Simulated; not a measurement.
Exchange energies: the exact (Fock) value of the Kohn-Sham orbitals and density-functional approximations, as 100 (|E| - |E exact|)/|E exact|, negative where the magnitude is too small. Species: Ce4+ [Xe]; Ra77+ [Ne] 3s1. Method: non-relativistic Kohn-Sham, PBE, spin-polarised, spherical densities, point nucleus; computed with a radial shooting solver on a logarithmic mesh with Libxc functionals. Every spin shell is full or empty, so the densities are truly spherical. Functionals are evaluated on that one density, not self-consistently.

functional           Ce4+     Ra77+
exact (hartree)  -198.574  -153.089
LDA                 -4.60     -7.79
PBE                 -0.42     -0.82
PBEsol              -2.16     -3.56
revPBE              -0.29     -0.38
WC                  -0.81     -1.74
AM05                -4.30     -6.78
APBE                +0.28     +0.23
revTPSS             -0.94     -0.88
Tao-Mo              -0.83     -0.62
TASK                -2.17     -2.63
MVS                 +0.05     -0.42

Of two timed runs behind this, the shorter needed 0.15 s of wall time and the longer 0.32 s, on one thread (processor not recorded).
